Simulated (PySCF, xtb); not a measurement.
NMP (C5H9NO), SMILES CN1CCCC1=O. Atoms are numbered in the order given.

```xyz
16

C      2.1162    -0.1165     0.0699
N      0.7030     0.1157    -0.0787
C      0.1561     0.9946    -1.0947
C     -1.3298     1.1067    -0.7032
C     -1.6081    -0.2052     0.0392
C     -0.2439    -0.6265     0.5860
O     -0.0178    -1.4752     1.4251
H      2.6495     0.8150     0.3275
H      2.5600    -0.5214    -0.8583
H      2.2526    -0.8477     0.8784
H      0.2853     0.5602    -2.1071
H      0.6716     1.9700    -1.0925
H     -1.4647     1.9600    -0.0203
H     -1.9793     1.2713    -1.5744
H     -2.3424    -0.1297     0.8528
H     -1.9534    -1.0046    -0.6393
```

Geometry: B3LYP-D3(BJ)/def2-SVP. Other conformers were not sampled.

Method: C-PCM-M06-2X/def2-SVP run with PySCF.

The values are the electrostatic part of the solvation free energy, E(continuum) − E(gas) at the gas-phase geometry, in a cavity of scaled van der Waals radii (PySCF's table); cavitation and dispersion terms are not included. In vacuum the orbital gap is 10.11 eV. The dipole moment in vacuum is 3.77 D.

### Question
Estimate the values in water (ε = 78.36), chloroform (ε = 4.71), ethylethanoate (ε = 5.99). (An estimate is asked for; the answer gives what the named calculation found.)

### Answer

| solvent | ε | ΔG(elec) (kcal/mol) | dipole (D) | gap (eV) |
|---|---|---|---|---|
| water | 78.36 | -6.5 | 4.99 | 10.03 |
| chloroform | 4.71 | -5.0 | 4.69 | 10.06 |
| ethylethanoate | 5.99 | -5.3 | 4.75 | 10.05 |

For comparison, GFN2-xTB/ALPB(water) (xtb, at the GFN2-xTB geometry, all terms of that model) gives -5.7 kcal/mol.
